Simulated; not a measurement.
The same path of H3SSb (5 atoms, charge 0, multiplicity 1) was run twice with different band settings. Lost on the way: Sb2–H4. Made: S1–H4.

The calculation used RKS CAM-B3LYP-D4/def2-TZVP.

Relaxed end points:

```xyz
5
Properties=species:S:1:pos:R:3
S 0.490 -0.814 1.179
Sb -0.167 0.220 -0.919
H 0.967 -1.916 0.587
H -1.710 0.688 -0.367
H 0.470 1.749 -0.521
```

```xyz
5
Properties=species:S:1:pos:R:3
S -0.140 -0.357 0.714
Sb 0.324 0.700 -1.550
H 0.308 -1.625 0.671
H -1.427 -0.748 0.728
H 0.985 1.957 -0.604
```

Common settings: climbing image yes; spring 5.0 eV/Å²; optimiser quadratic models (default); start path through a guess of the saddle point; force threshold 0.03 eV/Å; iteration limit 60; end points relaxed.

| run | movable images |
| --- | --- |
| 1 | 5 |
| 2 | 3 |

Question: What does each run give, and how far can it be trusted?

Answer: Run 1: converged after 12 iterations, highest image 1.908 eV above the first end. A vibrational analysis at the climbing image gives one clearly imaginary mode, 822i cm⁻¹: a first-order saddle point.
Run 2: converged after 13 iterations, highest image 1.908 eV above the first end. Neighbouring images differ by up to 1.7 eV, so the band resolves the path poorly. Another band between the same ends (5 images) ends at a top of the same energy, where a vibrational analysis finds 1 clearly imaginary mode. So few images can step over the top or miss a turn of the path.
The orbitals stay closed-shell, which can raise the energy where a bond breaks towards radicals; this wasn't checked here.

Wall times: CAM-B3LYP-D4/def2-TZVP relaxation (2 runs, 5 atoms), 44 to 47 s each; CAM-B3LYP-D4/def2-TZVP vibrational analysis, 81 s; CAM-B3LYP-D4/def2-TZVP path search (2 runs, 5 atoms), 2.4 to 3.7 min each. They ran on 2 threads of Intel Xeon Platinum 8175M (Skylake/Cascade Lake). This isn't a like-for-like benchmark. The hosts were shared with other jobs. The program was a development build.
